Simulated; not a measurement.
Results at the PBE0-D4/def2-TZVP geometry: HOMO energy (B3LYP/def2-TZVPP) -7.59 eV; HOMO energy (ωB97M-V/def2-TZVPP) -10.09 eV; size of the dipole moment (PBE/def2-TZVPP) 1.09 D.

Each molecule was computed in one conformer, which needn't be the lowest.

Q: Which molecule gave them?
A. `F[C@H]1N[Si@@H]1[AlH2]`
B. `C=CC(O)F`
C. `O=CC(O)[SiH2]O`
D. `O=C[SiH](O)CO`

A: C. The others give `C=CC(O)F`: -8.09, -10.60, 1.97; `F[C@H]1N[Si@@H]1[AlH2]`: -6.95, -9.28, 2.46; `O=C[SiH](O)CO`: -7.05, -9.56, 1.55.

B3LYP here is the variant with VWN-RPA as its local correlation; programs differ in this.

Wall time of a run on species here: PBE0-D4/def2-TZVP vibrational analysis, 2.8 min. It ran on 4 threads (processor not recorded). Development build of the program.
